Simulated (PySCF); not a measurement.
Ligand exchange on a metal centre used in film growth or etching (Zn Cl-N(CH3)2). All species are isolated molecules in the gas phase. One relaxed conformer stands for each flexible species; it need not be the lowest.

The HOMO–LUMO gap from two functionals at the same geometries (TPSS-D3(BJ)/def2-SVP), both in PySCF: PBE-D3(BJ)/def2-TZVP and B3LYP-D3(BJ)/def2-TZVP. B3LYP has the VWN-RPA correlation part, as in Gaussian. 

| species | B3LYP-D3(BJ)/def2-TZVP (eV) |
|---|---|
| 0 of 2 Cl replaced by N(CH3)2 ([Zn(Cl)2]) | 6.74 |
| 1 of 2 Cl replaced by N(CH3)2 ([Zn(Cl)(N(CH3)2)]) | 4.71 |
| 2 of 2 Cl replaced by N(CH3)2 | 5.00 |

Task: What does PBE-D3(BJ)/def2-TZVP give for each?

Result: 
- 0 of 2 Cl replaced by N(CH3)2 ([Zn(Cl)2]): 5.04
- 1 of 2 Cl replaced by N(CH3)2 ([Zn(Cl)(N(CH3)2)]): 3.09
- 2 of 2 Cl replaced by N(CH3)2: 3.40
Over these rows, drawn at random from the members with no instability flagged (it was tested for open shells, ions and some series alone), PBE minus B3LYP-D3(BJ): mean -1.64 eV, from -1.70 eV to -1.59 eV.
